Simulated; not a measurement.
Neutral dubnium, 105 electrons, occupied as [Rn] 5f14 6d3 7s1.75 7p0.25 (fractional occupations, a model configuration).

All-electron calculation, Dirac Kohn-Sham, PBE, spin-unpolarised, spherical densities, finite nucleus; open shells fill j = l - 1/2 first; Fermi nuclear charge, rms radius 5.96 fm (estimated from 0.836 A^(1/3) + 0.57 fm). Program: a radial shooting solver on a logarithmic mesh with Libxc functionals.

Energy parts (hartree):
part                        energy
total                  -39719.2219
kinetic                 53122.7015
electron-nucleus      -106704.2285
Hartree                 14479.5068
exchange-correlation     -617.2017

Orbitals (lengths in bohr, moments of r in powers of bohr; <r^-3> diverges for s and p1/2; r(max) is where P^2 peaks; r(90%) holds 90 % of the orbital's charge):
\begin{tabular}{lrrrrrr}
orbital & occ. & eigenvalue (hartree) & r(90%) & <r> & r(max) & <r^-3> \\ \hline
1s1/2 & 2 & -5919.378 & 0.0208 & 0.01106 & 0.006218 & - \\
2s1/2 & 2 & -1166.238 & 0.0729 & 0.04547 & 0.03911 & - \\
2p1/2 & 2 & -1132.411 & 0.0621 & 0.03592 & 0.02654 & - \\
2p3/2 & 4 & -854.1647 & 0.0784 & 0.04810 & 0.03734 & 57770 \\
3s1/2 & 2 & -306.3709 & 0.177 & 0.1195 & 0.1116 & - \\
3p1/2 & 2 & -290.2542 & 0.169 & 0.1111 & 0.1021 & - \\
3p3/2 & 4 & -223.9822 & 0.199 & 0.1328 & 0.1232 & 15220 \\
3d3/2 & 4 & -198.7139 & 0.177 & 0.1136 & 0.09369 & 2743 \\
3d5/2 & 6 & -186.5163 & 0.185 & 0.1197 & 0.09903 & 1929 \\
4s1/2 & 2 & -83.95896 & 0.368 & 0.2570 & 0.2470 & - \\
4p1/2 & 2 & -76.27829 & 0.367 & 0.2531 & 0.2417 & - \\
4p3/2 & 4 & -57.89952 & 0.423 & 0.2937 & 0.2809 & 4316 \\
4d3/2 & 4 & -45.85929 & 0.423 & 0.2861 & 0.2671 & 751.3 \\
4d5/2 & 6 & -42.70230 & 0.438 & 0.2974 & 0.2777 & 511.0 \\
4f5/2 & 6 & -26.84620 & 0.425 & 0.2781 & 0.2295 & 135.6 \\
4f7/2 & 8 & -25.94467 & 0.433 & 0.2834 & 0.2340 & 124.3 \\
5s1/2 & 2 & -20.08386 & 0.727 & 0.5163 & 0.4977 & - \\
5p1/2 & 2 & -16.79696 & 0.750 & 0.5285 & 0.5051 & - \\
5p3/2 & 4 & -11.83127 & 0.868 & 0.6119 & 0.5815 & 1157 \\
5d3/2 & 4 & -7.03297 & 0.955 & 0.6598 & 0.6089 & 176.4 \\
5d5/2 & 6 & -6.30936 & 0.995 & 0.6871 & 0.6319 & 117.3 \\
5f5/2 & 6 & -0.89621 & 1.38 & 0.8894 & 0.7158 & 19.28 \\
5f7/2 & 8 & -0.77391 & 1.43 & 0.9165 & 0.7310 & 17.15 \\
6s1/2 & 2 & -3.03492 & 1.58 & 1.115 & 1.025 & - \\
6p1/2 & 2 & -1.99188 & 1.76 & 1.222 & 1.096 & - \\
6p3/2 & 4 & -1.16368 & 2.17 & 1.495 & 1.311 & 176.0 \\
6d3/2 & 3 & -0.12706 & 3.93 & 2.449 & 1.772 & 10.60 \\
6d5/2 & 0 & -0.08724 & 4.47 & 2.740 & 1.915 & 5.987 \\
7s1/2 & 1.75 & -0.23155 & 4.66 & 3.154 & 2.659 & - \\
7p1/2 & 0.25 & -0.07899 & 6.60 & 4.296 & 3.392 & - \\
7p3/2 & 0 & -0.03748 & 8.87 & 5.730 & 4.437 & 7.926 \\
\end{tabular}

The highest occupied level is 7p1/2 at -2.149 eV. The configuration is held as typed, so some empty levels lie below it. Summed over all electrons, <r^2> = 88.41 bohr^2, which gives a Langevin (diamagnetic) susceptibility term of -70 x 10^-6 cm^3/mol. The electron density at the nucleus is 1.878e+07 e/bohr^3.

Run time: the calculation behind this needed 0.31 s on one thread (processor not recorded).
